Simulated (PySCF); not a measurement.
C₂H₆Al₂Cl₄, quintet, at a GFN2-xTB geometry of the parent state (such geometries of metal compounds can be far from the true shape) (a higher spin typed on purpose: for a closed-shell molecule this is an excited state); DF-CAMB3LYP/def2-SVP (PySCF).

Input for PySCF:
```python
from pyscf import gto, scf, dft

mol = gto.M(
    atom='''
Al    1.28354974   -0.00405151   -0.04293520
Al   -1.28327650    0.00430630   -0.05042458
C     0.00687997    1.75758629   -0.39657645
H     0.87197614    2.30426671    0.01970951
H    -0.85705231    2.30989658    0.01466463
H     0.01070645    1.96950739   -1.47152813
Cl    1.90567531   -0.01135752    1.88696771
Cl    2.56716234   -0.00392659   -1.61095405
C    -0.00453054   -1.75539543   -0.40619720
H    -0.87203976   -2.30432603    0.00202799
H     0.85698869   -2.30995590    0.00707288
H    -0.00206167   -1.96144605   -1.48229355
Cl   -1.91668763    0.00108843    1.87581498
Cl   -2.55768920    0.01276038   -1.62590713
''',
    basis='def2-svp',
    spin=4,
    verbose=4,
)

mf = dft.ROKS(mol)
mf.xc = 'camb3lyp'
mf = mf.density_fit(auxbasis='def2-universal-jkfit')
mf.kernel()
```

**Question.** Predict the main parts of the log of this PySCF run.

**Answer.** 
```
PySCF version 2.14.0

[INPUT] verbose = 4
[INPUT] num. atoms = 14
[INPUT] num. electrons = 112
[INPUT] charge = 0
[INPUT] spin (= nelec alpha-beta = 2S) = 4
[INPUT] symmetry False subgroup None
[INPUT] Mole.unit = angstrom
[INPUT] Symbol           X                Y                Z      unit          X                Y                Z       unit  Magmom
[...]
nuclear repulsion = 915.74123631434
number of shells = 78
number of NR pGTOs = 306
number of NR cGTOs = 166
basis = def2-svp
ecp = {}

******** <class 'pyscf.df.df_jk.DFROKS'> ********
method = DFROKS
initial guess = minao
damping factor = 0
level_shift factor = 0
DIIS = <class 'pyscf.scf.diis.CDIIS'>
diis_start_cycle = 1
diis_space = 8
diis_damp = 0
SCF conv_tol = 1e-09
SCF conv_tol_grad = None
SCF max_cycles = 50
direct_scf = False
num. doubly occ = 54  num. singly occ = 4
XC library pyscf.dft.libxc version 7.1.2
    S. Lehtola, C. Steigemann, M. J. T. Oliveira, and M. A. L. Marques,  SoftwareX 7, 1–5 (2018)
XC functionals = camb3lyp
    T. Yanai, D. P. Tew, and N. C. Handy,  Chem. Phys. Lett. 393, 51 (2004)
radial grids:
    Treutler-Ahlrichs [JCP 102, 346 (1995); DOI:10.1063/1.469408] (M4) radial grids

becke partition: Becke, JCP 88, 2547 (1988); DOI:10.1063/1.454033
pruning grids: <function nwchem_prune>
grids dens level: 3
symmetrized grids: False
atomic radii adjust function: <function treutler_atomic_radii_adjust>
small_rho_cutoff = 0
Set gradient conv threshold to 3.16228e-05
tot grids = 200968
******** <class 'pyscf.df.df.DF'> ********
auxbasis = def2-universal-jkfit
Create RSH-DF object <pyscf.df.df.DF object> for omega=0.33
******** <class 'pyscf.df.df.DF'> ********
auxbasis = auxmol.basis = def2-universal-jkfit
init E= -2405.73201688235
[...]
cycle= 1 E= -2404.31136918361  delta_E= 1.42  |g|= 0.482  |ddm|= 5.62
[...]
cycle= 2 E= -2403.86350880129  delta_E= 0.448  |g|= 1.17  |ddm|= 3.25
[...]
cycle= 3 E= -2404.39545602588  delta_E= -0.532  |g|= 0.206  |ddm|= 2.76
[...]
cycle= 4 E= -2404.37075656695  delta_E= 0.0247  |g|= 0.296  |ddm|= 1.35
[...]
cycle= 5 E= -2404.40731164301  delta_E= -0.0366  |g|= 0.132  |ddm|= 1.12
[...]
cycle= 6 E= -2404.41487617569  delta_E= -0.00756  |g|= 0.0862  |ddm|= 0.367
[...]
cycle= 7 E= -2404.42447565517  delta_E= -0.0096  |g|= 0.0389  |ddm|= 0.836
[...]
cycle= 8 E= -2404.42729375535  delta_E= -0.00282  |g|= 0.0353  |ddm|= 0.552
[...]
cycle= 9 E= -2404.42815290839  delta_E= -0.000859  |g|= 0.0158  |ddm|= 0.199
[...]
cycle= 10 E= -2404.42855678982  delta_E= -0.000404  |g|= 0.00954  |ddm|= 0.218
[...]
cycle= 11 E= -2404.42869218189  delta_E= -0.000135  |g|= 0.00591  |ddm|= 0.183
[...]
cycle= 12 E= -2404.42871593391  delta_E= -2.38e-05  |g|= 0.00169  |ddm|= 0.0437
[...]
cycle= 13 E= -2404.4287190017  delta_E= -3.07e-06  |g|= 0.00065  |ddm|= 0.0197
[...]
cycle= 14 E= -2404.42871939839  delta_E= -3.97e-07  |g|= 0.000282  |ddm|= 0.00648
[...]
cycle= 15 E= -2404.42871943466  delta_E= -3.63e-08  |g|= 0.000107  |ddm|= 0.00412
[...]
cycle= 16 E= -2404.4287194526  delta_E= -1.79e-08  |g|= 5.39e-05  |ddm|= 0.00192
[...]
cycle= 17 E= -2404.42871945456  delta_E= -1.96e-09  |g|= 1.32e-05  |ddm|= 0.000334
[...]
cycle= 18 E= -2404.42871945501  delta_E= -4.57e-10  |g|= 1.27e-05  |ddm|= 0.000246
[...]
Extra cycle  E= -2404.42871945506  delta_E= -5e-11  |g|= 1.71e-05  |ddm|= 0.000134
converged SCF energy = -2404.42871945506
```
